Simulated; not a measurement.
Ac40+, configuration [Kr] 4d10 4f3. All-electron calculation, Dirac Kohn-Sham, LDA (Slater exchange, Perdew-Wang correlation), spin-unpolarised, spherical densities, finite nucleus; open shells fill j = l - 1/2 first; Fermi nuclear charge, rms radius 5.6697 fm. Program: a radial shooting solver on a logarithmic mesh with Libxc functionals.

Radial electron density D(r) = 4 pi r^2 rho(r):

```
   r/bohr * D(r) (the largest magnitude, 168, reaches the edge; | marks zero)
 0.001071 |      *
 0.001384 |         *
 0.001787 |            *
 0.002309 |                 *
 0.002982 |                      *
 0.003852 |                            *
 0.004936 |                                   *
 0.006377 |                                        *
 0.008237 |                                           *
  0.01064 |                                           *
  0.01374 |                                        *
  0.01775 |                                      *
  0.02293 |                                       *
  0.02963 |                                              *
  0.03827 |                                                     *
  0.04943 |                                                      *
  0.06386 |                                               *
  0.08249 |                                            *
   0.1066 |                                                  *
   0.1376 |                                                 *
   0.1778 |                                 *
   0.2297 |                        *
   0.2943 |                           *
   0.3802 |                     *
   0.4911 |        *
   0.6344 |*
   0.8195 *
    1.059 *
```

D(r) has 4 maxima, at r = 0.00936, 0.0446, 0.120, 0.304 bohr, and minima at 0.0189, 0.0786, 0.230 bohr, inside which lie 2.05, 11.04, 29.64 electrons.

Cost: the run behind this took 0.13 s (wall time) on one thread (processor not recorded).
